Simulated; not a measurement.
The cluster Al₅N₅. The state is a singlet with charge 0. Geometry B3LYP-D4/def2-SVP.

```xyz
10

Al   -1.322    0.943    2.847
Al   -0.224   -0.097   -0.756
Al   -2.496    0.117   -2.886
Al    2.705   -0.341    1.817
Al    0.559   -0.959   -3.653
N    -0.882    0.422    0.900
N     1.253   -0.261    0.356
N     0.745    0.323    2.516
N    -0.727   -0.315   -2.457
N     0.389    0.169    1.316
```

HSE06 is defined as in plane-wave codes, on full-range PBE exchange. The restricted singlet is unstable towards broken spin symmetry in Hartree–Fock (as tested in another run); at PBE-D4/def2-TZVP, revPBE-D4/def2-TZVP, r2SCAN-D4/def2-TZVP, PBE0-D4/def2-TZVP and others this wasn't settled. Another isomer (singlet) lies 2.03 eV lower at PBE0-D4/def2-TZVP; other spin states weren't run for this one.

Task: Estimate the orbital energies around the gap (eV) with PBE-D4/def2-TZVP, revPBE-D4/def2-TZVP, r2SCAN-D4/def2-TZVP, PBE0-D4/def2-TZVP, HSE06-D4/def2-TZVP.

Result: 
```csv
orbital,PBE-D4/def2-TZVP,revPBE-D4/def2-TZVP,r2SCAN-D4/def2-TZVP,PBE0-D4/def2-TZVP,HSE06-D4/def2-TZVP
HOMO−9,-9.12,-9.06,-9.50,-10.55,-10.14
HOMO−8,-8.89,-8.82,-9.22,-10.35,-9.93
HOMO−7,-7.73,-7.69,-8.12,-8.99,-8.59
HOMO−6,-6.73,-6.68,-7.11,-8.11,-7.71
HOMO−5,-6.55,-6.51,-6.75,-7.58,-7.18
HOMO−4,-6.36,-6.30,-6.69,-7.48,-7.09
HOMO−3,-6.35,-6.29,-6.65,-7.48,-7.08
HOMO−2,-5.63,-5.60,-5.83,-6.54,-6.15
HOMO−1,-5.08,-5.03,-5.22,-5.98,-5.58
HOMO,-4.33,-4.29,-4.48,-5.20,-4.81
LUMO,-2.94,-2.88,-2.86,-2.24,-2.61
LUMO+1,-2.89,-2.82,-2.84,-2.10,-2.47
LUMO+2,-2.51,-2.47,-2.45,-1.81,-2.17
LUMO+3,-2.38,-2.32,-2.29,-1.65,-2.02
LUMO+4,-2.20,-2.16,-2.10,-1.50,-1.87
LUMO+5,-1.87,-1.77,-1.63,-1.13,-1.49
```

Time and hardware: 5 timed runs behind this (inputs of 10 atoms) took 6.5 to 18 s of wall time each (median 13 s), on 4 threads of Arm Neoverse V2. Of these: revPBE-D4/def2-TZVP single point, 6.5 s; PBE-D4/def2-TZVP single point, 7.5 s; r2SCAN-D4/def2-TZVP single point, 14 s; PBE0-D4/def2-TZVP single point, 18 s. The times give a sense of scale, and aren't a controlled comparison. The hosts were shared, so the times are rough. The program was a development build.
